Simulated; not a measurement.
Species: Cf65+. Configuration: [Ar] 3d10 4s2 4p3. Calculated with a radial shooting solver on a logarithmic mesh with Libxc functionals: Dirac Kohn-Sham, LB94 model potential, spin-unpolarised, spherical densities, finite nucleus; open shells fill j = l - 1/2 first; Fermi nuclear charge, rms radius 5.84 fm (estimated from 0.836 A^(1/3) + 0.57 fm).

Normalised radial functions P(r) = r R(r) (large component), r in bohr:

```
   r/bohr * 4p1/2, o 4p3/2 (the largest magnitude, 2.29, reaches the edge; | marks zero, & curves that meet)
0.0007295                             o*
0.0009274                             o*
 0.001179                             o*
 0.001487                             o*
  0.00189                             o *
 0.002384                             |o*
  0.00303                             |o *
 0.003821                             |o  *
 0.004858                             | o *
 0.006176                             |  o  *
 0.007788                             |   o  *
 0.009901                             |    o   *
  0.01249                             |      o  *
  0.01587                             |        o  *
  0.02018                             |          o*
  0.02545                             |           &
  0.03235                             |        *  o
   0.0408                             |   *    o
  0.05186                          *  |   o
  0.06593                 *      o    |
  0.08315            *   o            |
   0.1057            o *              |
   0.1333                 o      *    |
   0.1695                             | o        *
   0.2137                             |                 o     *
   0.2717                             |                         o*
   0.3454                             |                  *  o
   0.4356                             |        *  o
   0.5537                             | * o
   0.6983                             *o
   0.8877                             &
```

4p1/2: eigenvalue -5038.9 eV, 2 radial nodes at r = 0.0472, 0.145 bohr, <r> = 0.255 bohr, 90 % of the charge inside 0.367 bohr. 4p3/2: eigenvalue -4586.8 eV, 2 radial nodes at r = 0.0578, 0.165 bohr, <r> = 0.282 bohr, 90 % of the charge inside 0.402 bohr.

Time and hardware: the run behind this took 0.12 s of wall time on one thread (processor not recorded).
